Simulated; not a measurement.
Values are calculated unless marked as measured or tabulated.
All-electron atom: Am4+ in [Xe] 4f14 5d10 5f5 6s1 6p6 6f1 (not the ground configuration). Code: a radial shooting solver on a logarithmic mesh with Libxc functionals. Model: non-relativistic Kohn-Sham, r2SCAN, spin-polarised, spherical densities, point nucleus; open shells are filled with parallel spins first (spin-orbit coupling, left out, can overturn this in heavy ions); meta-GGA in the generalised Kohn-Sham scheme; relativity is left out, which matters for an element this heavy.

Radial electron density D(r) = 4 pi r^2 rho(r):

r (bohr),D(r) (e/bohr),spin D(r)
0.001888,19.38,0.00314
0.002579,31.73,0.00509
0.003552,50.06,0.00788
0.004891,73.77,0.0112
0.006682,98.58,0.0138
0.009202,118.1,0.0137
0.01267,123.3,0.00891
0.01731,116.8,0.00191
0.02384,118.2,0.00288
0.03257,145.3,0.0203
0.04485,176.0,0.0334
0.06177,167.0,0.0182
0.08439,153.0,0.0997
0.1162,173.2,0.496
0.16,146.8,1.12
0.2186,115.7,1.59
0.3011,130.2,0.908
0.4146,75.16,-0.0115
0.5665,42.24,2.28
0.7801,38.63,5.30
1.074,18.68,5.48
1.468,9.978,3.41
2.021,4.405,0.982
2.783,0.9747,0.367
3.803,0.3447,0.316
5.237,0.1139,0.114
7.211,0.01020,0.0102
9.852,0.0001656,0.000166

D(r) has 5 maxima, at r = 0.0120, 0.0490, 0.122, 0.289, 0.654 bohr, and minima at 0.0202, 0.0811, 0.212, 0.576 bohr, inside which lie 1.90, 11.47, 30.93, 62.38 electrons.

The run behind this took 0.24 s of wall time on one thread (processor not recorded).
